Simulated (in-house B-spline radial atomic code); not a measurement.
## Ionising Np²⁺ with different functionals

Computed with a radial B-spline atomic code at the basis-set limit: four-component Dirac-Coulomb Hamiltonian, Fermi nucleus of rms radius 5.74355 fm, spin-restricted, spherical fractional occupations for the functionals, and exact exchange of hybrids averaged over the configuration. The ionisation energy is the difference of two self-consistent energies, [Rn] 5f5 → [Rn] 5f4, without Breit or QED terms; ε is the level of the shell that loses the electron (mean over j). The electron is taken from both j subshells in proportion to 2j + 1, so the result is a j average, not the step between ground levels.

| method | rung | ΔSCF (eV) | -ε(5f) (eV) |
| --- | --- | --- | --- |
| PBE0 | global hybrid | 19.86 | 15.74 |
| wB97X | range-separated hybrid | 19.62 | 18.10 |
| HSE06 | range-separated hybrid | 19.84 | 15.31 |
| LC-wPBE | range-separated hybrid | 19.80 | 18.48 |

Problem. Among the functionals, which spreads more, the ΔSCF values or the orbital energies?

Solution. The orbital energies: ΔSCF values span about 0.24 eV and the orbital energies 3.17 eV; here energy differences depend much less on the functional than eigenvalues do.

Problem. How do they compare with the NIST value?

Solution. NIST lists 19.7 eV ± 0.4 (semi-empirical, ground level to ground level). Errors run from -0.08 to +0.16 eV; all lie within about twice that uncertainty, so the table can't rank the methods.

Time and hardware: 4 timed runs behind this took 2.5 to 13 s of wall time each, on one thread (processor not recorded).
